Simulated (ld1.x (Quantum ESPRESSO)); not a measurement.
## einsteinium (Es) ultrasoft: all-electron and pseudo phase curves

```json
{
  "Element": "einsteinium",
  "Generator": "ld1.x (Quantum ESPRESSO) 7.5",
  "Type": "ultrasoft",
  "Functional": "BLYP",
  "Relativity": "non-relativistic",
  "Frozen core": "[Rn] 5f10",
  "Valence charge": "3",
  "Reference configuration": "6d1 7s0 7p0 (charge +2)",
  "Partial waves": "7s (bound, empty): rcut 2.90, rcutus 3.60 bohr; 7s channel at -0.5 Ry: rcut 2.90, rcutus 3.60 bohr; 7p (bound, empty): rcut 3.95, rcutus 4.65 bohr; 7p channel at -0.1 Ry: rcut 3.95, rcutus 4.65 bohr; 6d (bound): rcut 1.85, rcutus 2.10 bohr; 6d channel at 1.4 Ry: rcut 1.85, rcutus 2.10 bohr",
  "Local potential": "all-electron potential smoothed inside 2.80 bohr (lloc = -1)",
  "Core correction": "a·sin(br)/r model core inside 1.60 bohr",
  "Augmentation charge": "PSQ, radius 1.60 bohr"
}
```

The phase is arctan(r·u′/u) with u = r·R(r), unwrapped; energies in Ry, scanned from -3 to 5 Ry. A pole is an energy at which the radial function vanishes at the test radius. The pseudo phase is shifted by a multiple of π to meet the all-electron one at the reference energy, and phase errors are pseudo minus all-electron; the curves can meet again beyond the range given. Levels narrower than the energy grid can be missing from the lists of poles. Where the grid stepped over a known ghost or core level, its pole and its step of π were put in at the level’s energy.

```
channel  radius (bohr)  reference energy (Ry)  poles, all-electron      poles, pseudo  unbroken range about the reference energy with phases within 0.05 rad  phase error 1 Ry above the reference energy (rad)
      s           5.07                  -1.01    -0.78, 1.47, 4.86        -0.78, 1.68                                                             below -0.4                                             +0.032
      p           5.07                  -0.76   -2.80, -0.36, 2.01  -0.36, 2.06, 4.75                                                            -2.8 to 0.5                                             +0.008
      d           5.07                  -1.13    -1.10, 0.54, 3.15  -1.10, 0.54, 3.15                                                              below 4.7                                             -0.000
```

The ghost test of this file was not conclusive. Its overlap operator is not positive definite in a basis up to 400 Ry (lowest eigenvalue s -0.12), so the file is unfit for use: the generalised eigenproblem breaks down once the basis is large enough, and its test numbers describe a broken file.

Phases in the s channel:

```tsv
E (Ry)	all-electron	pseudo
-3.00	1.431	1.431
-2.76	1.421	1.421
-2.52	1.409	1.409
-2.28	1.394	1.394
-2.04	1.372	1.372
-1.80	1.338	1.338
-1.56	1.274	1.274
-1.32	1.089	1.090
-1.08	-0.673	-0.672
-0.84	-1.524	-1.524
-0.60	-1.670	-1.670
-0.36	-1.772	-1.719
-0.12	-1.925	-1.910
0.12	-2.404	-2.308
0.36	-3.936	-3.743
0.60	-4.432	-4.374
0.84	-4.575	-4.542
1.08	-4.645	-4.619
1.32	-4.689	-4.665
1.56	-4.724	-4.699
1.80	-4.756	-4.726
2.04	-4.791	-4.751
2.28	-4.835	-4.777
2.52	-4.907	-4.806
2.76	-5.076	-4.845
3.00	-5.918	-4.905
3.24	-7.373	-5.024
3.48	-7.636	-5.393
3.72	-7.725	-6.837
3.96	-7.771	-7.483
4.20	-7.801	-7.646
4.44	-7.824	-7.717
4.68	-7.842	-7.758
4.92	-7.858	-7.786
```

Time and hardware: the calculation behind this took 0.89 s (wall time) on one thread (processor not recorded).
